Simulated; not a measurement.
Two members of one family (Series InX3), computed with an electronic-structure code in the gas phase; def2 core potentials for In, no spin–orbit coupling. The two geometries come from different levels. Binding counts from free atoms in the multiplicity of their measured ground term, without zero-point energy. The structures are stationary points that may keep the symmetry of their start.

First: InH3 (singlet, charge 0, PBE0-D4/def2-TZVP geometry).

```xyz
4

In    0.000    0.000    0.000
H     0.990   -0.096   -1.408
H     0.697    0.435    1.516
H    -1.687   -0.338   -0.108
```

```
              level  HOMO (eV)  LUMO (eV)  gap (eV)  binding per atom (eV)
   PBE-D4/def2-TZVP      -7.00      -2.65      4.35                   1.81
  PBE-D4/def2-TZVPD      -7.00      -2.66      4.34                   1.81
revPBE-D4/def2-TZVP      -6.96      -2.54      4.42                   1.79
 B3LYP-D4/def2-TZVP      -8.00      -2.20      5.80                   1.87
   PBE0-D4/def2-SVP      -8.14      -1.86      6.27                   1.81
```

Second: In(OH)3 (singlet, charge 0, r2SCAN-D4/def2-SVP geometry).

Cartesian coordinates in Å:
```
In 0.000 0.000 0.000
O -1.901 -0.560 0.245
H -2.492 0.060 -0.207
O 1.471 -1.076 0.815
H 1.104 -1.833 1.294
O 0.430 1.636 -1.061
H 1.388 1.773 -1.086
```

Task: Estimate the same table for the second.

Result: 
```csv
level,HOMO (eV),LUMO (eV),gap (eV),binding per atom (eV)
PBE-D4/def2-TZVP,-6.96,-2.97,3.99,3.46
PBE-D4/def2-TZVPD,-7.09,-3.13,3.96,3.47
revPBE-D4/def2-TZVP,-6.87,-2.83,4.04,3.33
B3LYP-D4/def2-TZVP,-8.41,-2.43,5.98,3.32
PBE0-D4/def2-SVP,-8.32,-1.79,6.53,3.23
```

Run times: 16 timed runs behind this (inputs of 4 to 7 atoms) needed 0.25 to 11 s of wall time each (median 1.4 s), on 2 to 4 threads of Arm Neoverse V2. Among them: PBE0-D4/def2-SVP single point (2 runs, 4 to 7 atoms), 0.25 to 1.2 s each on 2 to 4 threads; r2SCAN-D4/def2-SVP relaxation (7 atoms), 11 s on 2 threads. The times give a sense of scale, and aren't a controlled comparison. The hosts were shared, so the times are rough. The program was a development build.
